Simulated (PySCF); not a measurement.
Identify the unknown among the candidates.

All candidates are C6H14O.

- NMR, other nuclei: isotropic shieldings of nuclei other than C and H, by class: 246 (1 O) ppm [GIAO PBE0/pcSseg-1]
- Dipole: 1.21 D [PBE0/pcSseg-1]
- 13C NMR: chemical shifts (computed TMS as zero) by class: 74.5 (1 C), 60.5 (1 C), 29.6 (3 C), 18.6 (1 C) ppm [GIAO PBE0/pcSseg-1]
- 1H NMR: chemical shifts (computed TMS as zero) by class: 3.58 (2 H), 1.25 (3 H), 1.24 (9 H) ppm [GIAO PBE0/pcSseg-1]
- Rotational structure: rotational constants A, B, C: 4.113, 1.561, 1.532 GHz [GFN2-xTB]

Gas-phase values; electronic properties from PySCF, density fitting. Levels stand in brackets. Geometry: GFN2-xTB, one conformer, isolated molecule. NMR values are class means; diastereotopic atoms form classes of their own.

Question: Which candidate is it?
A. `CCO[C@H](C)CC`
B. `CC[C@@H](C)[C@H](C)O`
C. `CCCOC(C)C`
D. `CCOC(C)(C)C`
E. `CCCCCCO`

Answer: D. It is `CCOC(C)(C)C`. Numbering: `[CH3:1][CH2:2][O:3][C:4]([CH3:5])([CH3:6])[CH3:7]`. Its formula, C6H14O, gives 0 degrees of unsaturation, so no ring and no π bond. 6 carbons fall into 4 classes; from least to most shielded: sp3 carbon bound to oxygen [C4] (74.5 ppm), sp3 carbon bound to oxygen [C2] (60.5 ppm), methyl carbon [C5/C6/C7] (29.6 ppm, 3 C, up to 6.8 ppm apart in this geometry), methyl carbon [C1] (18.6 ppm). Hydrogen classes from least to most shielded: 2 H on an sp3 carbon bound to oxygen, C2 (3.58 ppm), 3 H on a methyl carbon, C1 (1.25 ppm), 9 H on 3 methyl carbons, C5/C6/C7 (1.24 ppm, a mean of values up to 0.8 ppm apart in this geometry). The other shieldings belong to: 246 ppm, ether oxygen [O3]. The optimised geometry has point group Cs and is an asymmetric top.

The others, at the same levels:
- `CCO[C@H](C)CC` fails: it has 6 carbon classes against 4; its computed 13C shifts are 82.5 (1 C), 68.5 (1 C), 35.7 (1 C), 21.2 (1 C), 18.2 (1 C), 13.8 (1 C) ppm, 1H shifts are 4.01 (1 H), 3.18 (1 H), 3.14 (1 H), 1.47 (1 H), 1.30 (3 H), 1.25 (1 H), 1.16 (3 H), 1.10 (3 H) ppm and rotational constant A is 3.475 GHz (against 4.113 GHz).
- `CCCOC(C)C` fails: it has 5 carbon classes against 4; its computed 13C shifts are 76.8 (1 C), 76.0 (1 C), 28.3 (1 C), 24.0 (2 C), 11.7 (1 C) ppm, 1H shifts are 3.57 (1 H), 3.44 (2 H), 1.70 (2 H), 1.18 (6 H), 0.94 (3 H) ppm and rotational constant A is 6.345 GHz (against 4.113 GHz).
- `CCCCCCO` fails: it has 6 carbon classes against 4; its computed 13C shifts are 69.4 (1 C), 41.4 (1 C), 38.5 (1 C), 30.8 (1 C), 28.7 (1 C), 17.3 (1 C) ppm, 1H shifts are 3.86 (2 H), 1.48 (2 H), 1.31 (2 H), 1.22 (2 H), 1.09 (2 H), 1.06 (3 H), -0.04 (1 H) ppm and rotational constant A is 12.784 GHz (against 4.113 GHz).
- `CC[C@@H](C)[C@H](C)O` fails: it has 6 carbon classes against 4; its computed 13C shifts are 75.6 (1 C), 45.6 (1 C), 24.0 (1 C), 23.5 (1 C), 19.0 (1 C), 15.2 (1 C) ppm, 1H shifts are 3.59 (1 H), 1.30 (1 H), 1.15 (3 H), 1.14 (3 H), 1.06 (3 H), 0.84 (1 H), 0.77 (1 H), -0.16 (1 H) ppm and rotational constant A is 3.427 GHz (against 4.113 GHz).

Each candidate is one conformer, not necessarily the lowest. The conformers computed, where there is a choice (atom-mapped SMILES and torsion angles):
- `[CH3:1][CH2:2][O:3][C:4]([CH3:5])([CH3:6])[CH3:7]`: C1–C2–O3–C4 180°, C2–O3–C4–C5 180°
- `[CH3:1][CH2:2][O:3][C@H:4]([CH3:5])[CH2:6][CH3:7]`: C1–C2–O3–C4 -169°, C2–O3–C4–C5 -75°, O3–C4–C6–C7 -66°
- `[CH3:1][CH2:2][CH2:3][O:4][CH:5]([CH3:6])[CH3:7]`: C1–C2–C3–O4 -179°, C2–C3–O4–C5 168°, C3–O4–C5–C6 73°
- `[CH3:1][CH2:2][C@@H:3]([CH3:4])[C@H:5]([CH3:6])[OH:7]`: C1–C2–C3–C4 78°, C2–C3–C5–C6 73°, H–O7–C5–C3 66°

The conformers of `CCCCCCO` aren't listed.

Timing: 6 timed runs behind this (inputs of 21 atoms) needed 27 s to 1.7 min of wall time each (median 41 s), on one thread of Arm Neoverse N1 or Intel Xeon Platinum 8581C (where recorded). Some hosts were shared with other jobs.
